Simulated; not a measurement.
The numbers below are computed, except where a source is named.
N III, 5 electrons, occupied as [He] 2s2 2p1.

Code: a radial shooting solver on a logarithmic mesh with Libxc functionals. Model: scalar-relativistic Kohn-Sham, PBEsol, spin-unpolarised, spherical densities, point nucleus.

Energy parts (eV):
part                     energy
total                 -1433.734
kinetic                1431.587
electron-nucleus      -3213.875
Hartree                 498.140
exchange-correlation   -149.586

Orbitals (lengths in bohr, moments of r in powers of bohr; <r^-3> diverges for s and p1/2):
orbital  occ.  eigenvalue (eV)  <r^-3>     <r>
1s          2        -422.1614       -  0.2299
2s          2         -48.9618       -   1.173
2p          1         -37.3640   4.692   1.139

The highest occupied level is 2p at -37.364 eV. The density falls to 0.001 e/bohr^3 at r = 2.69 bohr. Summed over all electrons, <r^2> = 5.007 bohr^2, which gives a Langevin (diamagnetic) susceptibility term of -3.97 x 10^-6 cm^3/mol.

The calculation behind this took 0.05 s (wall time) on one thread of Intel Xeon Platinum 8488C. The host was shared, so the time is rough.
